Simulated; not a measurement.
Computed with an electronic-structure code on PBE0-D4/def2-TZVP structures; ΔE is electronic, products minus reactants. CBS: MP2 limit from def2 TZ/QZ plus the TZ coupled-cluster correction, frozen cores. This one scheme is used for every species. DFT in def2-TZVPP. B3LYP here is the variant with VWN-RPA as its local correlation; programs differ in this. For Ga outer-core shells are correlated without core-valence functions, which leaves a few kJ/mol of doubt a bond. Scalar relativity is left out up to krypton. Each species was taken in one conformer, which may not be the lowest. Close contacts that the SMILES don't draw, and that count in the energies: Ga···O 2.21 Å in `OB[NH][GaH2]`.

`[F][GaH][GaH2]` + `NBO` → `OB[NH][GaH2]` + `[F][GaH2]`  (cleavage of the Ga–Ga bond)

(1) Is it downhill or uphill in electronic energy at CCSD(T)/CBS, and by how much? (Estimate.)

(2) What do these levels give: LDA (SPW92), revPBE-D4, B97M-V, PBE0-D4, CAM-B3LYP-D4, B2PLYP, r2SCAN, PBE0, B3LYP, r2SCANh, HF/def2-SVP, SCS-MP2/def2-QZVPP? (Best estimate.)

Largest T1 diagnostic among the species: 0.014.

Answers

(1) Computed: Nearly level: ΔE = +1.5 kJ/mol.

(2) Computed: LDA (SPW92) 4.3, revPBE-D4 17.9, B97M-V -0.7, PBE0-D4 14.2, CAM-B3LYP-D4 5.4, B2PLYP 7.0, r2SCAN 5.3, PBE0 17.2, B3LYP 20.8, r2SCANh 5.0, HF/def2-SVP -3.2, SCS-MP2/def2-QZVPP -6.1 kJ/mol.

The D4 term adds −6.0 kJ/mol with B3LYP and −3.0 kJ/mol with PBE0; it sums over pairs of atoms, weighted by their polarisabilities, and B3LYP, whose exchange is more repulsive, gets the larger term. In def2-TZVPP, CCSD(T) changes the Hartree–Fock value by −10.9 kJ/mol (the triples alone add −2.8 kJ/mol) and MP2 changes it by −16.8 kJ/mol. From BLYP to BHLYP (50 % exact exchange), in def2-TZVPP and without D4, ΔE moves by −16.4 kJ/mol.

Wall-clock times of runs on species here (4 to 9 atoms): revPBE-D4/def2-TZVPP single point (4 runs), 1 to 2.8 s each on 2 threads; B3LYP-D4/def2-TZVPP single point (4 runs), 2.4 to 6.5 s each on 2 threads; CCSD(T)/def2-QZVPP single point (2 runs), 6.5 to 7 s each on one NVIDIA H100 GPU, with 2 threads; PBE0-D4/def2-TZVP vibrational analysis (4 runs), 27 s to 2.4 min each on 2 threads. They ran on Arm Neoverse V1 or Arm Neoverse V2 (where recorded). Some hosts and some GPUs were shared, so the times are rough. The program was a development build.
